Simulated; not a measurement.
Species: C4H7O (charge -1, singlet). It need not be the lowest isomer of its formula. Whether it binds its extra electron was not tested at this geometry. 
Geometry from a B3LYP-D3(BJ)/def2-TZVP optimisation:
SMILES: [C-](C(C)C)=O
```xyz
12

C     -0.9446    -1.0372    -0.4748
C      0.2879    -0.1471    -0.4254
C      1.5656    -0.8922    -0.0785
C      0.1083     1.1234     0.6000
O     -1.0502     1.5436     0.6199
H     -1.0338    -1.6115     0.4561
H     -1.8319    -0.3993    -0.5486
H     -0.9478    -1.7565    -1.3044
H      0.4173     0.3559    -1.3968
H      1.8487    -1.6553    -0.8148
H      2.3870    -0.1748     0.0271
H      1.4590    -1.3894     0.8940
```
Charge -1, spin multiplicity 1.

Total electronic energies in hartree. Correlated levels leave the core frozen unless marked. No spin-orbit coupling. Non-relativistic. CBS(X,Y): correlation extrapolated as X^-3; Hartree-Fock from the larger set. The bracket is a focal-point correction in the basis named.

```json
[
 {"level": "HF/cc-pwCVTZ", "program": "unnamed code", "energy (Eh)": "-230.41034"},
 {"level": "revPBE/def2-TZVPD", "program": "unnamed code", "energy (Eh)": "-231.83928"},
 {"level": "r2SCAN-D4/def2-TZVPD", "program": "unnamed code + dftd4", "energy (Eh)": "-231.77154"},
 {"level": "r2SCANh-D4/def2-TZVPD", "program": "unnamed code + dftd4", "energy (Eh)": "-231.75888"},
 {"level": "HSE06-D3(BJ)/def2-TZVPD", "program": "unnamed code + dftd3", "energy (Eh)": "-231.62069"},
 {"level": "LC-wPBE-D3(BJ)/def2-TZVPD", "program": "unnamed code + dftd3", "energy (Eh)": "-231.76346"},
 {"level": "MP2/cc-pVTZ", "program": "unnamed code", "energy (Eh)": "-231.33545"},
 {"level": "CCSD(T)/cc-pwCVTZ", "program": "unnamed code", "energy (Eh)": "-231.42889"},
 {"level": "RI-MP2/CBS(aug-cc-pVTZ,aug-cc-pVQZ)+[CCSD(T)-MP2]/aug-cc-pVDZ", "program": "unnamed code", "energy (Eh)": "-231.5526"}
]
```

Totals of different functionals don't rank their quality; only differences between species are comparable.
